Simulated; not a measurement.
Calculated with an electronic-structure code (gas phase, PBE0-D4/def2-TZVP geometries, no zero-point term in ΔE). CBS: MP2 limit from def2 TZ/QZ plus the TZ coupled-cluster correction, frozen cores. DFT in def2-TZVPP. For Ge, Se outer-core shells are correlated without core-valence functions, which leaves a few kJ/mol of doubt a bond. Scalar relativity is left out up to krypton. One conformer a species, not always the lowest.

`[F][GeH2][CH2][SiH3]` + `NC(Cl)=[Se]` → `[SiH3]NC(Cl)=[Se]` + `[CH3][GeH2][F]`  (ligand exchange at the Si–C bond)

```
               species  PBE energy (Eh)
`[F][GeH2][CH2][SiH3]`      -2508.12939
         `NC(Cl)=[Se]`      -2955.21028
   `[SiH3]NC(Cl)=[Se]`      -3245.77096
      `[CH3][GeH2][F]`      -2217.58373
```

Question: Work out ΔE.

Answer: ΔE = (-3245.77096) + (-2217.58373) − (-2508.12939) − (-2955.21028) = -0.01502 Eh = -9.4 kcal/mol. CCSD(T)/CBS gives -11.2 kcal/mol.

Largest T1 diagnostic among the species: 0.016.

Wall-clock times of runs on species here: PBE0-D4/def2-TZVP vibrational analysis (3 runs), 66 s to 2.8 min each. They ran on 2 to 4 threads of AMD EPYC 7B13 (where recorded). Some shared hosts; development build.
